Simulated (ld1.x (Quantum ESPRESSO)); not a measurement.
The numbers below are computed, except where a source is named.
**Pseudopotentials across the periodic table**

Generated with ld1.x 7.5 (TM, RRKJ, ultrasoft, PAW), atompaw 4.2 or ONCVPSP 4.0.1. The cutoff is in Ry: for ld1.x and atompaw files where the sum of valence levels is converged to 10 mRy in a Bessel basis, for ONCV files where the hardest occupied wave has 1 mHa per electron of residual kinetic energy. The error is the largest all-electron minus pseudo excitation energy over each file’s own four to seven test configurations (ionisations up to +4, promotions, holes and added fractions of an electron), all of which were solved. The labels leave out finer settings (local radius, basis sizes, second energies), which also bear on the numbers. Spin-polarised tests are not counted. The rows are a selection from randomly drawn settings: files with unsolved tests, undetermined cutoffs or missed reference levels are left out.

A true bound ghost makes a file unfit for plane-wave use even where its test errors are small: the radial tests pick states by their node count and pass the ghost by.

```tsv
element	potential	cutoff (Ry)	largest error (meV)	bound ghosts
S	TM, PW91, scalar-relativistic, rc 1.40/1.45 (sp), local smoothed, core correction yes, reference 3s1 3p5	25	+251	none
Mn	TM, PW91, fully relativistic, rc 2.35/3.35/1.70 (spd), local smoothed, core correction yes, reference 3d5 4s1.5 4p0	90	-308	none
Cd	TM, Wu–Cohen, scalar-relativistic, rc 2.45/1.60/1.50 (spd), local smoothed, core correction yes, reference 4p6 4d10 5s2 5p0	80	-220	s
Hf	PAW, PBE, scalar-relativistic, rc 2.90/3.75/2.65 (spd), local smoothed, core correction yes, reference 5d2 6s1.75 6p0.25	12	-320	none
Bi	TM semilocal, PBEsol, scalar-relativistic, rc 1.75/2.00/1.75 (spd), local s, core correction yes, reference 5d10 6s2 6p2	55	-168	none
Ra	TM, LDA (PZ), scalar-relativistic, rc 4.20/4.20/4.20 (spd), local s, core correction no, reference 6d0 7s2 7p0	6	+228	none
```

Problem. Fill in the row for N: RRKJ, PBE, scalar-relativistic, rc 0.75/1.35/1.35 (spd), local d, core correction yes, reference 2s2 2p3.

Solution. cutoff 70 Ry, largest error +881 meV, bound ghosts: none.

Problem. Fill in the row for P: RRKJ, BP86, scalar-relativistic, rc 1.35/1.90 (sp), local smoothed, core correction no, reference 3s2 3p2.5.

Solution. cutoff 25 Ry, largest error +308 meV, bound ghosts: none.

Run times: 8 timed runs behind this took 1.1 to 6.2 s of wall time each (median 3 s), on one thread (processor not recorded).
